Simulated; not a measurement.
A set of 12 reactions (group exchange), with CCSD(T)/CBS values in kJ/mol:

```json
{"reaction": "`[SiH3][NH][GaH][SiH3]` + `[AlH2][CH]1C[SiH2]1` → `[AlH2][C@@H]1[SiH2][C@H]1[SiH3]` + `[NH2][GaH][SiH3]`", "ΔE": "39.6"}
{"reaction": "`N=C[Te][SiH3]` + `C=C` → `C=C[Te][SiH3]` + `C=N`", "ΔE": "11.9"}
{"reaction": "`C=C[CH2][Al]([F])[F]` + `BSCO` → `B[S][Al]([F])[F]` + `C=CCCO`", "ΔE": "-112.2"}
{"reaction": "`[SiH3][O][GeH2][O][SiH3]` + `F[CH2][AlH2]` → `F[CH2][AlH][SiH3]` + `[OH][GeH2][O][SiH3]`", "ΔE": "91.8"}
{"reaction": "`CO[SiH2]BO` + `C[C]1([AlH2])C=C1` → `CO[SiH2][BH][AlH2]` + `CC1(O)C=C1`", "ΔE": "200.1"}
{"reaction": "`F[SiH]([SiH3])[SiH2]Cl` + CH₄ → `C[SiH2][SiH](F)[SiH3]` + HCl", "ΔE": "99.1"}
{"reaction": "`C=[C]1[CH2][GeH]1[NH2]` + CH₄ → `C=[C]1[CH2][GeH]1[CH3]` + NH₃", "ΔE": "8.9"}
{"reaction": "`OC[SiH2]O` + `C[Si](O)(F)F` → `O[SiH2]C[Si](O)(F)F` + CH₃OH", "ΔE": "-31.9"}
{"reaction": "`FC[SiH](F)Cl` + `C#C` → `C#C[SiH](F)CF` + HCl", "ΔE": "65.2"}
{"reaction": "`CB[SiH2]N` + `C=CI` → `C=C(I)BC` + `N[SiH3]`", "ΔE": "-62.0"}
{"reaction": "`CB[BH][InH][NH2]` + `C#C` → `C#[C][InH][NH2]` + `BBC`", "ΔE": "-12.7"}
{"reaction": "`CCCCCCCC=O` + CH₄ → `CCCCC=O` + `CCCC`", "ΔE": "6.7"}
```

Computed with an electronic-structure code on PBE0-D4/def2-TZVP structures; ΔE is electronic, products minus reactants. CCSD(T)/CBS is the MP2 limit (def2-TZVPP, def2-QZVPP) plus CCSD(T) − MP2 in def2-TZVPP, frozen cores. This one scheme is used for every species. DFT in def2-TZVPP. B3LYP here is the variant with VWN-RPA as its local correlation; programs differ in this. def2 core potentials past Kr. For Ga, Ge, I, In, Te outer-core shells are correlated without core-valence functions, which leaves a few kJ/mol of doubt a bond. Scalar relativity is left out up to krypton. One conformer a species, not always the lowest. Close contacts that the SMILES don't draw, and that count in the energies: H···Al 1.92 Å in `B[S][Al]([F])[F]`.

Give the mean, mean absolute and largest difference (level minus CCSD(T)/CBS, kJ/mol) for: PBE-D4, PBE0-D4, ωB97X-V, ωB97M-V, PBE, r2SCAN, PBE0, B3LYP, HF/def2-TZVPP, SCS-MP2/def2-TZVPP, CCSD/def2-TZVPP, HF/def2-QZVPP, HF/CBS(def2), MP2/CBS(def2). (Estimate.)

The program gave:
```json
{"level": "PBE-D4", "mean": "0.9", "mean absolute": "9.2", "largest": "-27.5"}
{"level": "PBE0-D4", "mean": "-0.5", "mean absolute": "5.6", "largest": "-18.4"}
{"level": "ωB97X-V", "mean": "0.1", "mean absolute": "3.6", "largest": "-8.3"}
{"level": "ωB97M-V", "mean": "1.5", "mean absolute": "2.4", "largest": "9.6"}
{"level": "PBE", "mean": "0.9", "mean absolute": "10.3", "largest": "-31.1"}
{"level": "r2SCAN", "mean": "2.0", "mean absolute": "5.5", "largest": "12.4"}
{"level": "PBE0", "mean": "-0.5", "mean absolute": "6.7", "largest": "-21.6"}
{"level": "B3LYP", "mean": "3.0", "mean absolute": "5.6", "largest": "17.7"}
{"level": "HF/def2-TZVPP", "mean": "0.6", "mean absolute": "11.4", "largest": "-30.6"}
{"level": "SCS-MP2/def2-TZVPP", "mean": "0.5", "mean absolute": "5.0", "largest": "-12.6"}
{"level": "CCSD/def2-TZVPP", "mean": "-1.1", "mean absolute": "2.9", "largest": "-7.7"}
{"level": "HF/def2-QZVPP", "mean": "0.9", "mean absolute": "11.7", "largest": "-30.8"}
{"level": "HF/CBS(def2)", "mean": "0.9", "mean absolute": "11.7", "largest": "-30.8"}
{"level": "MP2/CBS(def2)", "mean": "1.4", "mean absolute": "4.1", "largest": "15.1"}
```

The largest T1 diagnostic in the set is 0.016, for `CB[BH][InH][NH2]` (customary mark 0.02).

CCSD(T)/CBS is a level of theory with its own doubt, and the functionals carry their triple-zeta basis error, so these figures describe this set and don't rank the functionals.

Wall times of runs on species here (2 to 25 atoms): PBE-D4/def2-TZVPP single point (44 runs), 0.25 to 15 s each on 2 to 8 threads, plus one NVIDIA H100 GPU for 5 of the runs; B97M-V/def2-TZVPP single point (28 runs), 0.7 to 17 s each on 2 to 8 threads, plus one NVIDIA H100 GPU for one of the runs; CCSD(T)/def2-QZVPP single point (8 runs), 0.95 to 87 s each on 2 to 4 threads, plus one NVIDIA H100 GPU for one of the runs; wB97M-V/def2-TZVPP single point (44 runs), 0.8 to 20 s each on 2 to 8 threads, plus one NVIDIA H100 GPU for 5 of the runs; PBE0-D4/def2-TZVP relaxation (44 runs), 0.65 s to 2.5 min each on 2 to 8 threads, plus one NVIDIA H100 GPU for 5 of the runs; PBE0-D4/def2-TZVP vibrational analysis (27 runs), 1.5 s to 3.6 min each on 2 to 8 threads. They ran on various AMD EPYC, Arm Neoverse and Intel Xeon processors (where recorded). Some hosts and some GPUs were shared with other jobs. The program was a development build.
